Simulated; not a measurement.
The numbers below are computed, except where a source is named.
Valence configurations of Cf I (all share [Rn]). Level of theory: Dirac Kohn-Sham, PBE, spin-unpolarised, spherical densities, finite nucleus; open shells fill j = l - 1/2 first; Fermi nuclear charge, rms radius 5.84 fm (estimated from 0.836 A^(1/3) + 0.57 fm) (a radial shooting solver on a logarithmic mesh with Libxc functionals). Energies are relative to 5f10 7s2; eigenvalues in eV.

| valence | E (eV) | e(5f5/2) | e(5f7/2) | e(6d3/2) | e(7p1/2) | e(7p3/2) |
|---|---|---|---|---|---|---|
| 5f10 7s2 | 0.000 | -4.685 | -3.082 | - | - | - |
| 5f10 7s1 7p1 | 2.740 | -5.947 | -4.340 | - | -1.906 | - |
| 5f10 6d1 7p1 | 5.581 | -5.327 | -3.724 | -1.646 | -1.841 | - |
| 5f9.5 7s2 7p0.5 | 1.495 | -7.766 | -6.109 | - | -1.859 | - |
| 5f9 6d1 7s1 7p1 | 6.518 | -9.787 | -8.082 | -2.915 | -2.135 | - |
| 5f7 6d1 7s1 7p3 | 30.773 | -23.642 | -21.730 | -8.734 | -4.202 | -2.745 |
| 5f10 7s1.5 7p0.5 | 1.350 | -5.335 | -3.730 | - | -1.626 | - |
| 5f9 7s2 7p1 | 4.279 | -10.976 | -9.266 | - | -2.356 | - |
| 5f8 6d2 7s2 | 9.801 | -12.591 | -10.793 | -2.963 | - | - |
| 5f10 6d1 7s1 | 2.960 | -4.281 | -2.681 | -0.909 | - | - |

NIST lists [Rn] 5f10 7s2 as the ground configuration; this level of theory agrees among the configurations tried. The energies are those of spherical spin-averaged densities, not of single terms.

Time and hardware: 10 timed runs behind this took 0.22 to 0.25 s of wall time each (median 0.24 s), on one thread (processor not recorded).
